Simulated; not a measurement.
Ideal-gas functions of `F[SiH](Cl)I` at 400 K and 1 bar, from a frequency run at PBE0-D4/def2-TZVP.

Molar mass 210.45 g/mol, point group C1 (symmetry number 1), electronic degeneracy 1, moments of inertia 117.072, 465.855, 557.98 u Å². Harmonic wavenumbers (cm⁻¹, unscaled): 133, 196, 270, 386, 575, 786, 807, 919, 2294.

Use S(trans) = R[1.5 ln M + 2.5 ln T − 1.1517]; rotational temperatures θ = 24.2544 K / I; S(rot) = R[ln(√π/σ · √(T³/θAθBθC)) + 1.5]; for each mode x = 1.438777 ν̃/T, S = R[x/(eˣ − 1) − ln(1 − e⁻ˣ)] and H = RT x/(eˣ − 1); 1 cm⁻¹ = 0.0119627 kJ/mol; R = 8.31446 J/(mol·K).

Q: By hand: the entropy, in J/(mol·K).

A: Translation 181.7. Rotation: θ = 0.2072, 0.0521, 0.0435 K, giving 123.8. Vibration, mode by mode: 14.52, 11.39, 8.88, 6.22, 3.61, 1.99, 1.87, 1.36, 0.02, in all 49.9. Electronic 0.0. Sum 355.4 J/(mol·K).

Q: By hand: H − E and G − E in kJ/mol, counted from the electronic energy.

A: Zero-point energy ½ × 6366 × 0.0119627 = 38.1; thermal vibration 11.0; translation, rotation and pV give 4 RT = 13.3. H − E = 62.4 kJ/mol, and G − E = 62.4 − 400 × 355.4/1000 = -79.8 kJ/mol.

Vibration gives 14 % of the entropy, 14.5 J/(mol·K) of it from the mode under 150 cm⁻¹: soft modes count most, and the harmonic formula is weakest for them. The sum counts one conformer and one mirror image; others add a mixing term.

Wall-clock times of runs on this molecule (5 atoms): PBE0-D4/def2-TZVP relaxation, 31 s; PBE0-D4/def2-TZVP vibrational analysis, 96 s. They ran on 2 threads (processor not recorded). The program was a development build.
